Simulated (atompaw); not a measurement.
## Building the PAW (atompaw) potential for sulfur (LDA (PW92), scalar-relativistic).

atompaw 4.2.0.5 was run on this input:

```
S 16
LDA-PW scalarrelativistic loggrid 1500 logderivrange -17 5 551
3 3 0 0 0 0
3 1 4
0 0 0
c
v
v
v
v
2
0.90 0.75 0.85 0.70
n
n
y
-0.1
y
1.95
n
custom polynom2 7 10 vanderbiltortho sinc
3 0 troulliermartins
0.80
0.90
0.55
0.65
0.90
0.90
PWSCFOUT
UPFDX 0.0125d0 UPFXMIN -7.d0 UPFZMESH 16.d0
END
```

Command:

```bash
atompaw < S.input > S.log
```

The program printed (summary file):

```
[... start of the log left out ...]
   Valence                  :     -321.25326048621031

 PAW parameters:
       lmax =            2
         rc =   0.90177539403766782
        irc =          939
   rc_shape =   0.75023163305267959
    rc_vloc =   0.85267004875066665
    rc_core =   0.70372149112685012
   Vloc: Norm-conserving Troullier-Martins with l= 3;e=   0.0000E+00
   Projector type: improved polynomial pseudization + Vanderbilt ortho.
   Sinc^2 compensation charge shape zeroed at   7.5023E-01

 Number of basis functions     6
 No.   n  nodes  l      Energy         Cp coeff         Occ
  1    2    1    0   -0.1549285E+02  0.1069636E+01  0.2000000E+01
  2    3    2    0   -0.1270127E+01 -0.2254878E+01  0.2000000E+01
  3    2    0    1   -0.1150337E+02 -0.1537489E-04  0.6000000E+01
  4    3    1    1   -0.5223490E+00 -0.7160098E-02  0.4000000E+01
  5  999    0    2   -0.1000000E+00  0.9249640E+02  0.0000000E+00
  6  999    1    2    0.1950000E+01  0.5710718E+02  0.0000000E+00

 Eigenvalues of overlap operator (in the basis of projectors):
    1       -6.90856277E+00
    2       -6.20537173E-01
    3       -9.84094745E-05
    4        1.73204601E+00
    5        4.05200109E+03
    6        4.89163517E+06

The overlap operator has at least one negative eigenvalue!
It might be not positive definite...
Program is stopping.
This probably means that your projectors are too similar
or that your PAW basis is incomplete.
Advice: try to change your input parameters (f.i. : reference energies).
```

The run stopped because the overlap operator built from these waves and projectors is not positive definite.

The run took about 1.7 s on one core of a shared server CPU.
